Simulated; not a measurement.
Hf III, 70 electrons, occupied as [Xe] 4f14 5d2 (the NIST ground configuration).

Method: Dirac Kohn-Sham, PBE, spin-unpolarised, spherical densities, finite nucleus; open shells are shared between the two j in proportion to 2j + 1; Fermi nuclear charge, rms radius 5.347 fm; computed with a radial shooting solver on a logarithmic mesh with Libxc functionals.

Energy parts (eV):
part                       energy
total                  -410750.35
kinetic                 459281.15
electron-nucleus      -1021744.90
Hartree                 160130.30
exchange-correlation     -8416.90

Orbitals (lengths in bohr, moments of r in powers of bohr; r(90%) holds 90 % of the orbital's charge):
orbital  occ.  eigenvalue (eV)  r(90%)   <1/r>      <r^2>
1s1/2       2        -65193.50  0.0345   83.78  0.0004952
2s1/2       2        -11155.17   0.125   20.31   0.007584
2p1/2       2        -10656.67   0.110   20.28   0.005432
2p3/2       4        -9464.859   0.120   17.23   0.006639
3s1/2       2        -2553.246   0.306   7.451    0.04968
3p1/2       2        -2331.775   0.298   7.367    0.04570
3p3/2       4        -2076.369   0.318   6.581    0.05237
3d3/2       4        -1700.793   0.290   6.472    0.04080
3d5/2       6        -1645.087   0.296   6.284    0.04263
4s1/2       2        -526.3876   0.673   3.123     0.2477
4p1/2       2        -435.5680   0.691   3.013     0.2567
4p3/2       4        -377.1286   0.738   2.739     0.2932
4d3/2       4        -227.7141   0.794   2.520     0.3244
4d5/2       6        -217.0110   0.811   2.453     0.3385
4f5/2       6         -32.8211    1.14   1.934     0.5801
4f7/2       8         -31.0762    1.16   1.903     0.6044
5s1/2       2         -81.8889    1.64   1.181      1.452
5p1/2       2         -56.1945    1.85   1.048      1.815
5p3/2       4         -48.4104    2.01  0.9524      2.137
5d3/2     0.8         -17.0451    3.25  0.6211      5.114
5d5/2     1.2         -16.4678    3.35  0.6015      5.422

The highest occupied level is 5d5/2 at -16.468 eV. For comparison, the ionisation energy in NIST's Atomic Spectra Database is 22.55 eV (theoretical). In exact Kohn-Sham theory the highest level is minus the ionisation energy, but local and semilocal functionals leave it too shallow, through self-interaction and a potential that decays too fast; potentials with the right tail come closer. The electron density at the nucleus is 1.209e+06 e/bohr^3.

Beside tabulated values, note that spin-unpolarised runs miss the spin-polarisation part of the exchange energy of open shells.

Timing: the run behind this took 0.24 s of wall time on one thread (processor not recorded).
